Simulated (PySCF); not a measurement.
SMILES O=[P@@]1(C2CCCCC2)C(C(C)C)=C1, C11H19OP

Molfile (atoms numbered from 1):
```
C11H19OP
     RDKit          3D

 32 33  0  0  0  0  0  0  0  0999 V2000
    4.3413    0.1568    0.1299 C   0  0  0  0  0  0  0  0  0  0  0  0
    2.9770    0.8439    0.0776 C   0  0  0  0  0  0  0  0  0  0  0  0
    2.8030    1.8500    1.2173 C   0  0  0  0  0  0  0  0  0  0  0  0
    1.8891   -0.1538    0.1524 C   0  0  0  0  0  0  0  0  0  0  0  0
    1.6821   -1.4820    0.1420 C   0  0  0  0  0  0  0  0  0  0  0  0
    0.1852   -0.5701    0.5520 P   0  0  1  0  0  5  0  0  0  0  0  0
   -0.3780   -0.5106    1.9108 O   0  0  0  0  0  0  0  0  0  0  0  0
   -0.9073   -0.4208   -0.9359 C   0  0  0  0  0  0  0  0  0  0  0  0
   -1.8579   -1.6107   -1.0237 C   0  0  0  0  0  0  0  0  0  0  0  0
   -2.9368   -1.5430    0.0514 C   0  0  0  0  0  0  0  0  0  0  0  0
   -3.6990   -0.2262   -0.0441 C   0  0  0  0  0  0  0  0  0  0  0  0
   -2.7365    0.9426    0.1362 C   0  0  0  0  0  0  0  0  0  0  0  0
   -1.6512    0.9110   -0.9350 C   0  0  0  0  0  0  0  0  0  0  0  0
    4.4485   -0.5397   -0.6985 H   0  0  0  0  0  0  0  0  0  0  0  0
    4.4462   -0.3943    1.0617 H   0  0  0  0  0  0  0  0  0  0  0  0
    5.1389    0.8936    0.0700 H   0  0  0  0  0  0  0  0  0  0  0  0
    2.8817    1.3807   -0.8763 H   0  0  0  0  0  0  0  0  0  0  0  0
    2.9224    1.3513    2.1767 H   0  0  0  0  0  0  0  0  0  0  0  0
    1.8060    2.2864    1.1846 H   0  0  0  0  0  0  0  0  0  0  0  0
    3.5392    2.6471    1.1421 H   0  0  0  0  0  0  0  0  0  0  0  0
    2.2624   -2.3782    0.0474 H   0  0  0  0  0  0  0  0  0  0  0  0
   -0.2074   -0.4510   -1.7780 H   0  0  0  0  0  0  0  0  0  0  0  0
   -2.3296   -1.6114   -2.0116 H   0  0  0  0  0  0  0  0  0  0  0  0
   -1.2852   -2.5371   -0.9201 H   0  0  0  0  0  0  0  0  0  0  0  0
   -2.4704   -1.6179    1.0340 H   0  0  0  0  0  0  0  0  0  0  0  0
   -3.6218   -2.3857   -0.0657 H   0  0  0  0  0  0  0  0  0  0  0  0
   -4.1902   -0.1548   -1.0188 H   0  0  0  0  0  0  0  0  0  0  0  0
   -4.4729   -0.1895    0.7244 H   0  0  0  0  0  0  0  0  0  0  0  0
   -3.2782    1.8896    0.0807 H   0  0  0  0  0  0  0  0  0  0  0  0
   -2.2711    0.8726    1.1192 H   0  0  0  0  0  0  0  0  0  0  0  0
   -0.9381    1.7243   -0.7681 H   0  0  0  0  0  0  0  0  0  0  0  0
   -2.1068    1.0584   -1.9195 H   0  0  0  0  0  0  0  0  0  0  0  0
  1  2  1  0
  2  3  1  0
  2  4  1  0
  4  5  2  0
  5  6  1  0
  6  7  2  0
  6  8  1  6
  8  9  1  0
  9 10  1  0
 10 11  1  0
 11 12  1  0
 12 13  1  0
  6  4  1  0
 13  8  1  0
  1 14  1  0
  1 15  1  0
  1 16  1  0
  2 17  1  0
  3 18  1  0
  3 19  1  0
  3 20  1  0
  5 21  1  0
  8 22  1  0
  9 23  1  0
  9 24  1  0
 10 25  1  0
 10 26  1  0
 11 27  1  0
 11 28  1  0
 12 29  1  0
 12 30  1  0
 13 31  1  0
 13 32  1  0
M  END
```

The calculation used GIAO HF/pcSseg-1 magnetisability, rotational g tensor and spin-rotation constants, non-relativistic, gas phase (PySCF 2.14.0). Geometry: GFN2-xTB.

Problem. Give the nuclear spin-rotation constants along the inertial axes (H = +C I·J) beside the isotropic shieldings.

Solution. Rotational constants 1.5716, 0.3885, 0.3683 GHz. A star marks the isotopologue with that one atom substituted, in its own axes.
| atom | isotope | Caa (kHz) | Cbb (kHz) | Ccc (kHz) | mean (kHz) | σ (ppm) |
| --- | --- | --- | --- | --- | --- | --- |
| P6 | 31P | 2.574 | 0.654 | 0.191 | 1.140 | 440.4 |
| H14 | 1H | -0.159 | -0.013 | -0.023 | -0.065 | 30.6 |
| H15 | 1H | -0.159 | -0.039 | -0.001 | -0.067 | 31.1 |
| H16 | 1H | -0.022 | -0.031 | -0.041 | -0.031 | 30.9 |
| H17 | 1H | -0.162 | -0.037 | 0.004 | -0.065 | 29.9 |
| H18 | 1H | -0.177 | -0.039 | 0.003 | -0.071 | 31.0 |
| H19 | 1H | -0.027 | -0.022 | -0.044 | -0.031 | 30.4 |
| H20 | 1H | -0.048 | -0.025 | -0.039 | -0.037 | 30.8 |
| H21 | 1H | -0.101 | 0.040 | -0.044 | -0.035 | 23.3 |
| H22 | 1H | -0.122 | -0.047 | -0.006 | -0.058 | 31.2 |
| H23 | 1H | -0.111 | -0.044 | -0.005 | -0.053 | 30.6 |
| H24 | 1H | -0.132 | 0.003 | -0.041 | -0.056 | 30.0 |
| H25 | 1H | -0.099 | -0.042 | -0.001 | -0.047 | 29.7 |
| H26 | 1H | -0.045 | -0.021 | -0.041 | -0.036 | 30.7 |
| H27 | 1H | -0.105 | -0.046 | -0.006 | -0.052 | 31.1 |
| H28 | 1H | -0.082 | -0.038 | -0.013 | -0.045 | 30.4 |
| H29 | 1H | -0.145 | 0.003 | -0.040 | -0.061 | 30.8 |
| H30 | 1H | -0.102 | -0.038 | -0.003 | -0.048 | 29.5 |
| H31 | 1H | -0.049 | -0.016 | -0.042 | -0.036 | 30.0 |
| H32 | 1H | -0.123 | -0.044 | -0.002 | -0.056 | 30.6 |
| C1 | 13C* | 0.209 | 0.052 | 0.050 | 0.104 | 173.0 |
| C2 | 13C* | 0.232 | 0.063 | 0.047 | 0.114 | 164.8 |
| C3 | 13C* | 0.223 | 0.050 | 0.054 | 0.109 | 169.9 |
| C4 | 13C* | 0.900 | 0.174 | 0.063 | 0.379 | 1.2 |
| C5 | 13C* | 0.721 | 0.182 | 0.040 | 0.314 | 35.0 |
| O7 | 17O* | -0.190 | -0.062 | -0.026 | -0.093 | 254.5 |
| C8 | 13C* | 0.278 | 0.083 | 0.046 | 0.136 | 148.6 |
| C9 | 13C* | 0.233 | 0.059 | 0.051 | 0.114 | 165.6 |
| C10 | 13C* | 0.218 | 0.054 | 0.051 | 0.108 | 170.8 |
| C11 | 13C* | 0.246 | 0.059 | 0.047 | 0.117 | 166.6 |
| C12 | 13C* | 0.221 | 0.053 | 0.050 | 0.108 | 171.3 |
| C13 | 13C* | 0.224 | 0.060 | 0.052 | 0.112 | 165.2 |

For the geometry as given, no vibrational averaging.

Timing: the PySCF run behind this (32 atoms in its input) took 1.9 min (wall time) on one thread of Arm Neoverse V1, with a peak memory of 1.8 GiB. The host was shared with other jobs, which can slow a run.
